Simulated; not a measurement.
Bk XXXII, configuration [Kr] 4d10 4f14 5s2 5p4.

All-electron calculation, Dirac Kohn-Sham, BLYP, spin-unpolarised, spherical densities, finite nucleus; open shells fill j = l - 1/2 first; Fermi nuclear charge, rms radius 5.82 fm (estimated from 0.836 A^(1/3) + 0.57 fm). Program: a radial shooting solver on a logarithmic mesh with Libxc functionals.

Energy parts (hartree):
part                       energy
total                 -31781.7930
kinetic                40180.5854
electron-nucleus      -80909.9252
Hartree                 9441.3333
exchange-correlation    -493.7864

Orbitals (lengths in bohr, moments of r in powers of bohr; <r^-3> diverges for s and p1/2; r(max) is where P^2 peaks):
| orbital | occ. | eigenvalue (hartree) | <r^4> | r(max) | <r^2> | <r^-3> |
|---|---|---|---|---|---|---|
| 1s1/2 | 2 | -4874.122 | 1.474e-07 | 0.007361 | 0.0002249 | - |
| 2s1/2 | 2 | -956.3520 | 0.00001941 | 0.04471 | 0.003280 | - |
| 2p1/2 | 2 | -926.3450 | 0.00001087 | 0.03137 | 0.002228 | - |
| 2p3/2 | 4 | -742.6232 | 0.00002256 | 0.04097 | 0.003385 | 42940 |
| 3s1/2 | 2 | -269.7859 | 0.0006857 | 0.1265 | 0.02122 | - |
| 3p1/2 | 2 | -255.8457 | 0.0005736 | 0.1166 | 0.01892 | - |
| 3p3/2 | 4 | -212.8049 | 0.0009730 | 0.1355 | 0.02494 | 10940 |
| 3d3/2 | 4 | -190.7291 | 0.0006054 | 0.1037 | 0.01856 | 1959 |
| 3d5/2 | 6 | -182.2534 | 0.0007017 | 0.1086 | 0.02014 | 1459 |
| 4s1/2 | 2 | -94.06445 | 0.01319 | 0.2798 | 0.09617 | - |
| 4p1/2 | 2 | -87.61204 | 0.01314 | 0.2750 | 0.09493 | - |
| 4p3/2 | 4 | -75.88299 | 0.02077 | 0.3105 | 0.1200 | 3037 |
| 4d3/2 | 4 | -65.62504 | 0.02062 | 0.2968 | 0.1166 | 520.0 |
| 4d5/2 | 6 | -63.47974 | 0.02323 | 0.3066 | 0.1241 | 377.0 |
| 4f5/2 | 6 | -50.00912 | 0.02082 | 0.2559 | 0.1110 | 97.86 |
| 4f7/2 | 8 | -49.41012 | 0.02198 | 0.2600 | 0.1143 | 91.06 |
| 5s1/2 | 2 | -43.54281 | 0.1702 | 0.5558 | 0.3542 | - |
| 5p1/2 | 2 | -40.74774 | 0.1859 | 0.5641 | 0.3685 | - |
| 5p3/2 | 2 | -37.07699 | 0.2660 | 0.6231 | 0.4422 | 983.1 |
| 5d3/2 | 0 | -32.71631 | 0.3181 | 0.6426 | 0.4791 | 162.3 |
| 5d5/2 | 0 | -32.04806 | 0.3467 | 0.6585 | 0.5006 | 119.0 |
| 6s1/2 | 0 | -25.44223 | 1.314 | 0.9741 | 0.9981 | - |

The highest occupied level is 5p3/2 at -1008.9 eV. Summed over all electrons, <r^2> = 6.383 bohr^2, which gives a Langevin (diamagnetic) susceptibility term of -5.06 x 10^-6 cm^3/mol. For comparison, the ionisation energy in NIST's Atomic Spectra Database is 1040 eV (theoretical). In exact Kohn-Sham theory the highest level is minus the ionisation energy, but local and semilocal functionals leave it too shallow, through self-interaction and a potential that decays too fast; potentials with the right tail come closer. The electron density at the nucleus is 9.459e+06 e/bohr^3. The density falls to 0.001 e/bohr^3 at r = 1.37 bohr.

Beside tabulated values, note that spin-unpolarised runs miss the spin-polarisation part of the exchange energy of open shells.

Cost: the calculation behind this took 0.17 s (wall time) on one thread (processor not recorded).
